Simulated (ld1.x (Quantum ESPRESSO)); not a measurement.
**Bi (Z = 83): what ld1.x (Quantum ESPRESSO) 7.5 does with a changed input**

Command:

```bash
ld1.x < Bi.in > Bi.out
```

Input:

```
&input
   title='Bi', zed=83., rel=1, dft='PZ', iswitch=3, dx=0.05,
   config='[Xe] 4f14 5d10 6s1.75 6p3.25',
   nld=3, rlderiv=2.75, eminld=-4.0, emaxld=5.0, deld=0.02
 /
 &inputp
   pseudotype=3, tm=.true., lloc=-1, rcloc=2.15,
   nlcc=.false.,
   file_pseudopw='Bi.UPF', file_wfcaegen='ae.wfc', file_wfcncgen='nc.wfc', file_beta='beta', file_chi='chi', file_wfcusgen='us.wfc'
 /
6
6S  1  0   1.75   0.00  1.75  2.10  0.0
6S  1  0   0.00   4.30  1.75  2.10  0.0
6P  2  1   3.25   0.00  2.00  2.55  0.0
6P  2  1   0.00   0.25  2.00  2.55  0.0
5D  3  2  10.00   0.00  1.10  1.50  0.0
5D  3  2   0.00  -1.05  1.10  1.50  0.0
 &test
   configts(1)='5d10 6s1.75 6p3.25'
 /
```

Output (end):

```
     Ekin =   48823.988302 Ry,   24411.994151 Ha,  664284.201877 eV
     Encl = -107617.111265 Ry,  -53808.555632 Ha,-1464205.390651 eV
     Eh   =   16520.882726 Ry,    8260.441363 Ha,  224778.060484 eV
     Exc  =    -766.256655 Ry,    -383.128327 Ha,  -10425.452896 eV

     normalization and overlap integrals

     s(1S/1S) =  1.000000  <r> =   0.0158  <r2> =    0.0003  r(max) =   0.0099
     s(2S/2S) =  1.000000  <r> =   0.0665  <r2> =    0.0052  r(max) =   0.0568
     s(2P/2P) =  1.000000  <r> =   0.0606  <r2> =    0.0045  r(max) =   0.0465
     s(3S/3S) =  1.000000  <r> =   0.1717  <r2> =    0.0337  r(max) =   0.1622
     s(3P/3P) =  1.000000  <r> =   0.1738  <r2> =    0.0350  r(max) =   0.1622
     s(4S/4S) =  1.000000  <r> =   0.3773  <r2> =    0.1606  r(max) =   0.3610
     s(4P/4P) =  1.000000  <r> =   0.4029  <r2> =    0.1844  r(max) =   0.3795
     s(3D/3D) =  1.000000  <r> =   0.1575  <r2> =    0.0290  r(max) =   0.1263
     s(5S/5S) =  1.000000  <r> =   0.8299  <r2> =    0.7715  r(max) =   0.7643
     s(5P/5P) =  1.000000  <r> =   0.9474  <r2> =    1.0119  r(max) =   0.8446
     s(4D/4D) =  1.000000  <r> =   0.4227  <r2> =    0.2062  r(max) =   0.3795
     s(4F/4F) =  1.000000  <r> =   0.4411  <r2> =    0.2322  r(max) =   0.3434
     s(5D/5D) =  1.000000  <r> =   1.2346  <r2> =    1.7661  r(max) =   1.0316
     s(6S/6S) =  1.000000  <r> =   2.1588  <r2> =    5.2768  r(max) =   1.8798
     s(6P/6P) =  1.000000  <r> =   3.0161  <r2> =   10.5313  r(max) =   2.4137

     ------------------------ End of All-electron run ------------------------

     --------------------- Generating US pseudopotential ---------------------

      Generating local potential from pseudized AE potential:
      Matching radius rcloc =   2.1500

      Local pseudo, rcloc= 2.184 Estimated cut-off energy=     5.26 Ry

      Wfc   6S  rcut= 1.788  Using Troullier-Martins method
      Wfc-us  6S rcutus= 2.184  Estimated cut-off energy=     9.96 Ry

      Wfc   6S  rcut= 1.788  Using Troullier-Martins method
      Wfc-us  6S rcutus= 2.184  Estimated cut-off energy=    21.58 Ry
      l=   0 integral=    0.000717793 r(ikk)     3.600812060

 %%%%%%%%%%%%%%%%%%%%%%%%%%%%%%%%%%%%%%%%%%%%%%%%%%%%%%%%%%%%%%%%%%%%%%%%%%%%%%
     Error in routine compute_chi (1):
     chi too large beyond r_c
 %%%%%%%%%%%%%%%%%%%%%%%%%%%%%%%%%%%%%%%%%%%%%%%%%%%%%%%%%%%%%%%%%%%%%%%%%%%%%%

     stopping ...
```

Question: This input was made by a single change from one that runs to its end. What was changed?

Answer: The change: mesh step dx=0.05. The program stops during the generation: "compute_chi: chi too large beyond r_c".

Of two timed runs behind this (1 unconverged or failed), the shorter lasted 0.07 s of wall time and the longer 2.2 s, on one thread (processor not recorded).
